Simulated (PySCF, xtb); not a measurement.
B(F)(Cl)(OEt) (C2H5BClFO), SMILES B(OCC)(F)Cl. One conformer was computed; it need not be the lowest.

Harmonic wavenumbers (cm⁻¹) from GFN2-xTB in xtb 6.7.1 at its own minimum, in rising order: 31, 122, 155, 223, 319, 393, 453, 490, 556, 831, 906, 1041, 1093, 1126, 1160, 1249, 1317, 1382, 1401, 1457, 1473, 1487, 2930, 2958, 3047, 3053, 3057.

### Question
What does PySCF 2.14.0 with PBE0-D3(BJ)/def2-SVP give at its own minimum? (The exact figures need the calculation; the answer reports its results.)

### Answer
66, 109, 196, 277, 367, 409, 489, 597, 632, 810, 925, 1101, 1130, 1174, 1272, 1329, 1375, 1415, 1457, 1473, 1482, 1543, 3064, 3077, 3138, 3167, 3171. Paired by order, the mean absolute difference is 59 cm⁻¹ and the zero-point energies are 48.2 and 50.4 kcal/mol.
